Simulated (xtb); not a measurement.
The xtb input, for the S8 ring, in a conformer other than its stable crown and in a triplet state (an excited state, as the ground state is a closed-shell singlet) at a fixed geometry:
```
$ xtb mol.xyz --gfn 2 --uhf 2 --gbsa water --json

# file mol.xyz
8

S      1.75900000    -1.78430000     0.07990000
S      1.53220000    -0.05360000     1.13450000
S      1.91110000     1.62190000     0.03530000
S      0.12080000     2.06780000    -0.96920000
S     -1.36750000     1.78240000     0.41160000
S     -2.37000000     0.10280000    -0.23390000
S     -1.52050000    -1.64200000     0.45650000
S     -0.06520000    -2.09500000    -0.91460000
```

**Question.** What does this run give for the total energy, dipole moment, partial charges in atom order?

**Answer.** 
* **total energy**: -26.0224 Eh
* **dipole moment**: 0.07 D
* **partial charges in atom order**: S1 0.00, S2 0.00, S3 0.00, S4 0.00, S5 0.02, S6 -0.04, S7 0.02, S8 0.00
